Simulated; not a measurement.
The numbers below are computed, except where a source is named.
Coulomb parameter of the 6d shell of the hassium ion Hs2+ in the model configuration [Rn] 5f14 6d5 7s1, as a second difference U = [E(n + 0.25) + E(n - 0.25) - 2 E(n)] / (0.25)^2 with all orbitals relaxed. "Bare": the charge of the atom changes with n. "Screened": the 7s shell takes up the change at fixed total charge, which measures U(6d,6d) + U(7s,7s) - 2 U(6d,7s). Code: a radial shooting solver on a logarithmic mesh with Libxc functionals. Model: Dirac Kohn-Sham, BLYP, spin-unpolarised, spherical densities, finite nucleus; open shells are shared between the two j in proportion to 2j + 1; Fermi nuclear charge, rms radius 5.97 fm (estimated from 0.836 A^(1/3) + 0.57 fm). Estimate both.

Answer. U(bare) = 10.483 eV, U(screened by 7s) = 0.474 eV.

Timing: 5 timed runs behind this took 0.19 s of wall time each, on one thread (processor not recorded).
